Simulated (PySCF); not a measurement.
**A survey of 33S NMR shifts**

Computational details: GFN2-xTB structure, GIAO PBE0/pcSseg-1 shieldings, in PySCF 2.14 (non-relativistic, averaged over atoms made equivalent by symmetry, fast rotation or ring inversion, gas phase, one conformer).

Shieldings were converted by a linear fit to measured shifts: 33S: δ = 158.28 − 0.937σ (rms 33.3 ppm, 20 shifts vs sulfate, solution or neat liquid). A few per cent of atoms miss by over 2 rms, more outside the fitted compound classes.

Q: Give the 33S shifts of `FCC1SCCS1`, `C=CC[P@@](C)(=S)CC`, `O=CC(=O)[SiH2][C@@H]([SiH3])S[SiH3]`.

A: 
```json
{"compound": "FCC1SCCS1", "environment": "sulfide sulfur (×2)", "δ (ppm)": "-244"}
{"compound": "C=CC[P@@](C)(=S)CC", "environment": "sulfur bonded to P", "δ (ppm)": "-561"}
{"compound": "O=CC(=O)[SiH2][C@@H]([SiH3])S[SiH3]", "environment": "sulfur bonded to C, Si", "δ (ppm)": "-498"}
```

Q: Order these by 33S shift, lowest first.
A. C=C[P@@](C)(=S)C(C)C
B. CC[P@]1(=S)C[C@H](C)C1
C. C[C@@H]1CCC[P@H](=S)C1
D. CCP1CCSCC1
E. C=Cc1sccc(=O)c1F

A: A (-625 ppm, sulfur bonded to P), C (-556 ppm, sulfur bonded to P), B (-490 ppm, sulfur bonded to P), D (-289 ppm, sulfide sulfur), E (-218 ppm, ring sulfur).

Run times: 8 timed runs behind this (PBE0/pcSseg-1 NMR shielding; inputs of 14 to 21 atoms) needed 37 s to 2.1 min of wall time each (median 82 s), on one thread of various Arm Neoverse processors (where recorded). Some hosts were shared with other jobs, which can slow a run.
